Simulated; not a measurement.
System: HgCl2, charge 1, doublet. HgCl2+ (parent SMILES [Cl][Hg][Cl], doublet).
B3LYP-D3(BJ)/def2-TZVP minimum from the program:
```
Hg
Cl 1 2.2795
Cl 1 2.2795 2 180.00
```
Charge +1, spin multiplicity 2.

Total energies in def2-SVP, 25 correlated electrons, 14 frozen orbitals. Open shells are spin-unrestricted; no spin-orbit coupling. Cores are frozen in correlated methods (noble-gas shells, and filled d and f shells in the p block). Past Kr the def2 sets carry scalar-relativistic core potentials. The spin of Cl2Hg+ (parent SMILES [Cl][Hg][Cl], doublet) was assumed, and the reference is the lowest Hartree–Fock solution found for it. It is a poor reference: the largest single-excitation amplitude is 0.24 in CCSD and 0.70 in the CCSDT(Q) run. From another Hartree–Fock solution, a saddle at -1070.8789 Eh, CCSD(T) gives -1071.4607 Eh, lower than in the table. The differences below therefore reflect the choice of reference as well as the level of correlation.

| method | program | energy (Eh) | minus CCSDT(Q) (mEh) |
|---|---|---|---|
| HF | unnamed code | -1070.90601 | 560.63 |
| MP2 | unnamed code | -1071.42822 | 38.42 |
| CCSD | unnamed code | -1071.44430 | 22.34 |
| CCSD(T) | unnamed code | -1071.45726 | 9.37 |
| CCSDT(Q) | unnamed code | -1071.46664 | 0.00 |

Rough core times of the program's runs on a shared machine: CCSD(T) 70 s, CCSDT(Q) 20 min.
